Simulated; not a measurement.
The cluster Ge2C3, relaxed as a singlet with RKS PBE-D4/def2-SVP, starting from the GFN2-xTB geometry. Force threshold 0.02 eV/Å.

The restricted singlet is unstable towards broken spin symmetry in Hartree–Fock (as tested in another run); at PBE-D4/def2-SVP this wasn't settled. Another isomer (singlet) lies 1.99 eV lower at PBE0-D4/def2-TZVP; other spin states weren't run for this one.

Start:

```csv
atom,x (Å),y (Å),z (Å)
Ge1,-0.6278,0.3482,-1.4913
Ge2,-0.3594,0.7145,1.4491
C3,0.7748,0.5346,-0.1372
C4,-0.5957,-0.7274,0.1451
C5,0.8081,-0.8699,0.0344
```

Question: Estimate the energy that the relaxation releases and the steps that it takes.

Answer: 0.32 eV, in 5 steps; 3.1 s on 4 threads of Arm Neoverse V2 on a shared host. No frequencies were taken in this run, so the end may be a saddle point.

Question: Does the start keep its bonding and symmetry?

Answer: By distances, no bond broke or formed. The bond that changes most is Ge1–Ge2, from 2.98 to 2.87 Å (atoms count from 1). Point group C2v at the start, C2v at the end, both within 0.05 Å.

Question: Predict the relaxed structure.

Answer: 
```xyz
5

Ge   -0.690    0.427   -1.441
Ge   -0.432    0.780    1.393
C     0.889    0.524   -0.146
C    -0.594   -0.842    0.159
C     0.826   -0.890    0.035
```
Bond lengths: 4 × C–Ge 2.04 Å; 2 × C–C 1.43 Å; 1 × Ge–Ge 2.87 Å.
